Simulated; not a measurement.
`[NH2][Zn][CH2]C=O` + `N[SiH](S)Cl` → `N[Si](S)(Cl)C=O` + `[CH3][Zn][NH2]`  (formal exchange of groups at a C–C bond)

Gas-phase electronic energies from the program, PBE0-D4/def2-TZVP geometries. CCSD(T)/CBS adds triple-zeta CCSD(T) − MP2 to the extrapolated MP2 energy (def2 sets, frozen cores). Functionals use def2-TZVPP. Scalar relativity is left out up to krypton. Each species was taken in one conformer, which may not be the lowest.

`[NH2][Zn][CH2]C=O`:

Cartesian coordinates in Å:
```
N -1.972 -1.145 -1.328
Zn -0.685 -0.144 -0.532
C 0.594 1.074 0.303
C 1.486 0.292 1.174
O 1.296 0.060 2.343
H -1.785 -1.552 -2.233
H -2.471 -1.822 -0.769
H 1.144 1.568 -0.502
H 0.007 1.794 0.878
H 2.387 -0.125 0.667
```

`N[SiH](S)Cl`:

Z-matrix (Å, degrees):
```
Si
S 1 2.123
Cl 1 2.069 2 107.8
N 1 1.694 2 105.5 3 124.8
H 1 1.477 2 115.1 3 -116.6
H 2 1.343 1 94.3 3 27.8
H 4 1.007 1 120.7 2 158.7
H 4 1.007 1 121.2 2 -50.3
```

`N[Si](S)(Cl)C=O`:

```xyz
10

N    -0.773    0.036   -1.350
Si   -0.068   -0.324    0.146
S     1.809   -1.274   -0.121
Cl   -1.438   -1.450    1.186
C     0.314    1.159    1.309
O     0.081    2.291    0.970
H    -0.236    0.519   -2.052
H    -1.756    0.252   -1.406
H     1.317   -2.166   -0.999
H     0.749    0.959    2.317
```

`[CH3][Zn][NH2]`:

Cartesian coordinates in Å:
```
C -1.434 -0.717 0.285
Zn 0.277 0.105 -0.052
N 1.943 0.766 -0.379
H -1.809 -1.209 -0.616
H -2.172 0.024 0.598
H -1.353 -1.472 1.070
H 2.425 1.270 0.351
H 2.124 1.232 -1.257
```

```
            species  PBE0-D4 energy (Eh)
`[NH2][Zn][CH2]C=O`          -1988.19605
      `N[SiH](S)Cl`          -1204.75749
  `N[Si](S)(Cl)C=O`          -1317.99567
   `[CH3][Zn][NH2]`          -1874.94653
```

Q: Work out ΔE.

A: ΔE = (-1317.99567) + (-1874.94653) − (-1988.19605) − (-1204.75749) = 0.01134 Eh = +29.8 kJ/mol. CCSD(T)/CBS gives +24.8 kJ/mol.

Largest T1 diagnostic among the species: 0.016.

From PBE to PBE0 (25 % exact exchange), in def2-TZVPP and without D4, ΔE moves by +3.6 kJ/mol. In def2-TZVPP, CCSD(T) changes the Hartree–Fock value by −13.1 kJ/mol (the triples alone add −1.2 kJ/mol) and MP2 by −11.4 kJ/mol. The D4 term adds −4.8 kJ/mol with B3LYP and −2.9 kJ/mol with PBE0; it sums over pairs of atoms, weighted by their polarisabilities, and B3LYP, whose exchange is more repulsive, gets the larger term.

B3LYP here is the variant with VWN-RPA as its local correlation; programs differ in this.

Wall-clock times of runs on species here (8 to 10 atoms): PBE0-D4/def2-TZVPP single point (4 runs), 1.3 to 7.5 s each; PBE0-D4/def2-TZVP relaxation (4 runs), 10 s to 2.8 min each; PBE0-D4/def2-TZVP vibrational analysis (2 runs), 43 s to 2 min each; CCSD(T)/def2-TZVPP single point (2 runs), 84 s to 7.9 min each. They ran on 2 to 4 threads of various AMD EPYC and Arm Neoverse processors. The hosts were shared, so the times are rough. The program was a development build.
